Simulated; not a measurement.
Species: neutral plutonium. Configuration: [Rn] 5f(5/2: 6, 7/2: 0) 7s1 7p(1/2: 1, 3/2: 0) (not the ground configuration).

Method: Dirac Kohn-Sham, PBE, spin-unpolarised, spherical densities, finite nucleus; Fermi nuclear charge, rms radius 5.8948 fm; computed with a radial shooting solver on a logarithmic mesh with Libxc functionals.

Energy parts (hartree):
total: -29669.6878
kinetic: 36705.9325
electron-nucleus: -76918.0396
Hartree: 11040.5583
exchange-correlation: -498.1390

Orbitals (lengths in bohr, moments of r in powers of bohr; r(max) is where P^2 peaks):
\begin{tabular}{lrrr}
orbital & occ. & eigenvalue (hartree) & r(max) \\ \hline
1s1/2 & 2 & -4478.609 & 0.007818 \\
2s1/2 & 2 & -843.3199 & 0.04700 \\
2p1/2 & 2 & -814.7765 & 0.03331 \\
2p3/2 & 4 & -658.1944 & 0.04250 \\
3s1/2 & 2 & -214.3173 & 0.1328 \\
3p1/2 & 2 & -201.0975 & 0.1227 \\
3p3/2 & 4 & -164.8168 & 0.1409 \\
3d3/2 & 4 & -143.6685 & 0.1081 \\
3d5/2 & 6 & -136.3935 & 0.1130 \\
4s1/2 & 2 & -55.24482 & 0.2951 \\
4p1/2 & 2 & -49.20305 & 0.2907 \\
4p3/2 & 4 & -39.64195 & 0.3258 \\
4d3/2 & 4 & -29.97065 & 0.3132 \\
4d5/2 & 6 & -28.22351 & 0.3232 \\
4f5/2 & 6 & -15.50037 & 0.2735 \\
4f7/2 & 8 & -15.03660 & 0.2779 \\
5s1/2 & 2 & -12.32415 & 0.6099 \\
5p1/2 & 2 & -9.93341 & 0.6259 \\
5p3/2 & 4 & -7.61491 & 0.6981 \\
5d3/2 & 4 & -4.09914 & 0.7505 \\
5d5/2 & 6 & -3.75470 & 0.7740 \\
5f5/2 & 6 & -0.11668 & 0.9858 \\
5f7/2 & 0 & -0.08004 & 1.007 \\
6s1/2 & 2 & -1.81715 & 1.298 \\
6p1/2 & 2 & -1.13063 & 1.417 \\
6p3/2 & 4 & -0.77031 & 1.623 \\
7s1/2 & 1 & -0.16515 & 3.456 \\
7p1/2 & 1 & -0.06966 & 4.513 \\
7p3/2 & 0 & -0.04897 & 5.272 \\
\end{tabular}

The highest occupied level is 7p1/2 at -1.895 eV. The configuration is held as typed, so some empty levels lie below it. Summed over all electrons, <r^2> = 111.3 bohr^2, which gives a Langevin (diamagnetic) susceptibility term of -88.1 x 10^-6 cm^3/mol. The electron density at the nucleus is 7.245e+06 e/bohr^3. The density falls to 0.001 e/bohr^3 at r = 5.38 bohr.

Timing: the run behind this needed 0.17 s of wall time on one thread (processor not recorded).
